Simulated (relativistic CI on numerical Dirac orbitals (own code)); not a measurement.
Electric-dipole lines of Rg LXXIX

Computed by Dirac-Coulomb-Breit CI, KLI orbitals optimised for each configuration, model QED, unscaled Slater integrals (own radial code, finite nucleus).

CI space (outside the closed core [Ar] 3d10): 4s2 4p3, 4s2 4p2 4d, 4s 4p4, 4s2 4p 4d2, 4s2 4p2 4f, 4p5, 4s 4p3 4d, 4s2 4p 4f2, 4s 4p3 4f, 4s2 4p 4d 4f, 4p3 4d2, 4s 4p2 4d2, 4p3 4f2, 4p4 4d, 4s 4p2 4d 4f, 4p4 4f. Levels of other configurations are missing.

```csv
λ vac (nm),Lower,Upper,A (s⁻¹),gf,Branching (%)
1.0027,4s2 4p2 4d 2D_5/2 [3],4s2 4p 4d2 2F°_7/2 [62],2.48e+13,2.99e+00,86.3
1.0066,4s2 4p2 4d 2D_3/2 [2],4s2 4p 4d2 2D°_3/2 [36],8.01e+13,4.87e+00,99.8
1.0093,4s2 4p2 4f 2F°_5/2 [4],4s2 4p 4d 4f 2D_3/2 [111],5.49e+13,3.36e+00,96.8
1.0097,4s2 4p2 4d 2D_5/2 [3],4s2 4p 4d2 2P°_3/2 [61],4.61e+13,2.82e+00,94.9
1.0103,4s2 4p2 4f 2F°_5/2 [4],4s2 4p 4d 4f 2F_5/2 [110],4.87e+13,4.47e+00,93.6
1.0105,4s2 4p2 4f 2F°_7/2 [5],4s2 4p 4d 4f 2D_5/2 [125],5.78e+13,5.31e+00,98.3
1.0113,4s2 4p2 4d 2D_5/2 [3],4s2 4p2 4f 2F°_5/2 [59],3.64e+13,3.34e+00,92.7
1.0124,4s2 4p3 2P°_3/2 [1],4s2 4p2 4d 2P_1/2 [18],5.07e+13,1.56e+00,99.9
1.0132,4s2 4p3 2P°_3/2 [1],4s2 4p2 4d 2D_3/2 [17],6.53e+13,4.02e+00,100.0
1.0146,4s2 4p2 4d 2D_3/2 [2],4s2 4p 4d2 2P°_1/2 [35],4.16e+13,1.28e+00,99.6
1.0149,4s2 4p2 4f 2F°_7/2 [5],4s 4p2 4d2 2F_7/2 [124],1.21e+13,1.49e+00,73.7
1.0151,4s2 4p2 4f 2F°_7/2 [5],4s2 4p 4d 4f 2G_9/2 [123],5.18e+13,8.00e+00,98.6
1.0175,4s2 4p3 2P°_3/2 [1],4s2 4p2 4d 2D_5/2 [16],4.30e+13,4.01e+00,99.9
1.0179,4s2 4p3 4S°_3/2 [6],4s2 4p2 4d 2D_3/2 [127],3.32e+13,2.06e+00,66.9
1.0182,4s 4p4 2P_3/2 [11],4s 4p3 4d 2F°_5/2 [194],2.65e+13,2.47e+00,37.6
1.0186,4s2 4p2 4f 2F°_7/2 [5],4s2 4p 4d 4f 2F_7/2 [121],4.41e+13,5.49e+00,97.0
1.0203,4s2 4p3 2P°_1/2 [8],4s2 4p2 4d 2D_3/2 [131],3.42e+13,2.13e+00,98.5
1.0205,4s2 4p2 4f 2F°_5/2 [4],4s2 4p 4d 4f 2G_7/2 [108],5.50e+13,6.87e+00,98.4
1.0224,4s 4p4 4P_5/2 [9],4s 4p3 4d 2F°_7/2 [185],2.32e+13,2.91e+00,66.6
1.0229,4s 4p4 4P_5/2 [9],4s 4p3 4d 4D°_5/2 [184],3.05e+13,2.87e+00,75.8
1.0248,4s2 4p3 2D°_5/2 [7],4s2 4p2 4d 2F_5/2 [129],2.15e+13,2.03e+00,59.2
1.0249,4s2 4p3 2D°_5/2 [7],4s2 4p2 4d 2F_7/2 [128],2.95e+13,3.72e+00,99.9
1.0261,4s2 4p2 4d 2D_5/2 [3],4s2 4p2 4f 2F°_5/2 [54],1.96e+13,1.85e+00,94.7
1.0283,4s2 4p2 4d 2D_5/2 [3],4s2 4p2 4f 2F°_7/2 [53],2.74e+13,3.47e+00,99.1
1.0439,4s2 4p2 4d 2D_3/2 [2],4s2 4p 4d2 4G°_5/2 [34],1.82e+13,1.78e+00,99.3
1.0910,4s2 4p2 4f 2F°_5/2 [4],4s 4p3 4f 2G_7/2 [93],1.06e+13,1.51e+00,73.6
1.0922,4s2 4p2 4d 2D_5/2 [3],4s 4p3 4d 2D°_5/2 [44],1.22e+13,1.31e+00,76.3
1.0926,4s2 4p3 2D°_5/2 [7],4s 4p4 2D_3/2 [117],3.10e+13,2.22e+00,77.5
1.0942,4s2 4p2 4d 2G_7/2 [15],4s 4p3 4d 2F°_5/2 [191],2.51e+13,2.71e+00,83.0
1.0956,4s2 4p2 4d 2G_7/2 [15],4s 4p3 4d 2G°_7/2 [190],2.24e+13,3.23e+00,47.7
1.0965,4s2 4p2 4f 2F°_7/2 [5],4s 4p3 4f 2D_5/2 [103],1.63e+13,1.76e+00,94.3
1.0969,4s2 4p2 4d 2D_3/2 [2],4s 4p3 4d 2F°_5/2 [32],2.44e+13,2.64e+00,99.2
1.0980,4s2 4p3 2P°_3/2 [1],4s 4p4 2P_3/2 [11],2.23e+13,1.61e+00,99.2
1.0988,4s2 4p2 4d 2D_5/2 [16],4s 4p3 4d 2F°_5/2 [194],2.90e+13,3.15e+00,41.2
1.1026,4s2 4p2 4f 2F°_7/2 [5],4s 4p3 4f 2G_9/2 [101],1.63e+13,2.97e+00,94.1
1.1036,4s2 4p2 4f 2F°_5/2 [4],4s 4p3 4f 2F_5/2 [91],1.49e+13,1.63e+00,86.5
1.1037,4s2 4p2 4f 2F°_7/2 [5],4s 4p3 4f 2F_7/2 [100],1.49e+13,2.18e+00,94.1
1.1109,4s2 4p2 4d 2D_5/2 [3],4s 4p3 4d 4D°_7/2 [41],1.49e+13,2.21e+00,89.6
1.1126,4s2 4p3 2D°_5/2 [7],4s 4p4 2D_5/2 [109],1.63e+13,1.81e+00,87.2
2.4650,4s2 4p2 4d 2G_7/2 [15],4s2 4p2 4f 2H°_9/2 [57],3.72e+12,3.39e+00,99.9
2.5306,4s2 4p2 4d 2D_5/2 [16],4s2 4p 4d2 2F°_7/2 [62],3.57e+12,2.74e+00,12.4
2.5431,4s2 4p3 4S°_3/2 [6],4s2 4p2 4d 4P_5/2 [23],3.72e+12,2.17e+00,84.8
2.5727,4s2 4p3 2D°_5/2 [7],4s2 4p2 4d 2F_7/2 [24],3.67e+12,2.91e+00,99.7
2.6271,4s2 4p3 2P°_3/2 [1],4s2 4p2 4d 2D_5/2 [3],2.08e+12,1.29e+00,100.0
2.6922,4s2 4p2 4d 2F_7/2 [24],4s2 4p 4d2 2G°_9/2 [74],3.55e+12,3.85e+00,77.6
```

Terms are leading LS components. Brackets give the number of a level in order of energy, since labels repeat. The list gives strong lines, with weight on those to low levels, without lines whose two gauges differ by over a factor of 2.5, among the lowest 200 of 1625 levels, so that lines to higher ones, which can be the strongest, are missing. Levels whose partners in the same complex of configurations lie outside the list can be far off, and so can their lines. Rates are taken at the computed energies, electric ones in the length gauge.

At this charge energies of transitions that change n are usually good to better than 1 %, and those within a shell (Δn = 0) to a few per cent.

Question: From the table, what is the radiative lifetime of 4s2 4p 4d2 2F°_7/2?

Answer: The listed rates from this level add up to about 2.84e+13 s⁻¹, 99 % of its decay; with all channels τ = 3.48e-14 s.

LS names give the leading component of a level, which can be under half, so a name can repeat, a term be missing and a line seem to break the LS rules.

Cost: the calculation behind this took 0.8 s of wall time on one thread (processor not recorded).
